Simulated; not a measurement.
Reactions of BFH7NSi2, SMILES `B[SiH2][SiH](N)F`.

Calculated with an electronic-structure code (gas phase, PBE0-D4/def2-TZVP geometries, no zero-point term in ΔE). CCSD(T)/CBS is the MP2 limit (def2-TZVPP, def2-QZVPP) plus CCSD(T) − MP2 in def2-TZVPP, frozen cores. This one scheme is used for every species. DFT in def2-TZVPP. def2 core potentials past Kr. For Br, I outer-core shells are correlated without core-valence functions, which leaves a few kJ/mol of doubt a bond. Scalar relativity is left out up to krypton. Each species was taken in one conformer, which may not be the lowest. Close contacts that the SMILES don't draw, and that count in the energies: Br···B 2.32 Å in `BCBr`; Al···F 2.01 Å in `FC[SiH2][NH][AlH2]`; I···B 2.66 Å in `BB(C)I`.

```tsv
reaction	CCSD/CBS(def2) (kcal/mol)	ωB97X-V (kcal/mol)	CCSD(T)/CBS(def2) (kcal/mol)
`B[SiH2][SiH](N)F` + `BCBr` → `B[SiH2]CBr` + `B[SiH](N)F`	11.9	12.5	13.5
`B[SiH2][SiH](N)F` + `CO[SiH2]F` → `B[SiH2]OC` + `N[SiH](F)[SiH2]F`	11.3	10.8	11.9
`B[SiH2][SiH](N)F` + `FC[SiH2][NH][AlH2]` → `BC[SiH2][NH][AlH2]` + `N[SiH](F)[SiH2]F`	-59.3	-56.1	-58.5
`B[SiH2][SiH](N)F` + `NB([SiH3])C[SiH3]` → `BCB(N)[SiH3]` + `N[SiH](F)[SiH2][SiH3]`	-7.4	-8.0	-7.6
`B[SiH2][SiH](N)F` + H₂O → `B[SiH2]O` + `N[SiH2]F`	-19.8	-19.3	-18.6
`B[SiH2][SiH](N)F` + `CB(F)I` → `BB(C)I` + `N[SiH](F)[SiH2]F`	0.8	2.6	0.5
`B[SiH2][SiH](N)F` + `N[SiH](N)F` → `B[SiH2]N` + `N[Si@H](F)[Si@@H](N)F`	12.6	11.7	12.9
`B[SiH2][SiH](N)F` + `F[SiH]1C[SiH2][SiH2]1` → `N[SiH](F)[SiH2]F` + `B[SiH]1C[SiH2][SiH2]1`	-1.2	-2.0	-3.7
`B[SiH2][SiH](N)F` + `CN[SiH](N)O` → `N[Si@H](O)N[Si@@H](N)F` + `B[SiH2]C`	-40.6	-38.8	-40.5
`B[SiH2][SiH](N)F` + `N[SiH](Cl)N[SiH3]` → `N[Si@H](F)N[Si@@H](N)Cl` + `B[SiH2][SiH3]`	-8.8	-8.3	-8.6
```

Largest T1 diagnostic: 0.014, for `B[SiH]1C[SiH2][SiH2]1`.

Wall-clock times of runs on species here (3 to 15 atoms): PBE0-D4/def2-TZVPP single point (28 runs), 0.2 to 8.1 s each on 2 to 4 threads, plus one NVIDIA H100 GPU for 3 of the runs; PBE0-D4/def2-TZVP vibrational analysis (15 runs), 0.8 s to 4.3 min each on 2 to 4 threads. They ran on various AMD EPYC, Arm Neoverse and Intel Xeon processors (where recorded). Some hosts and some GPUs were shared with other jobs. The program was a development build.
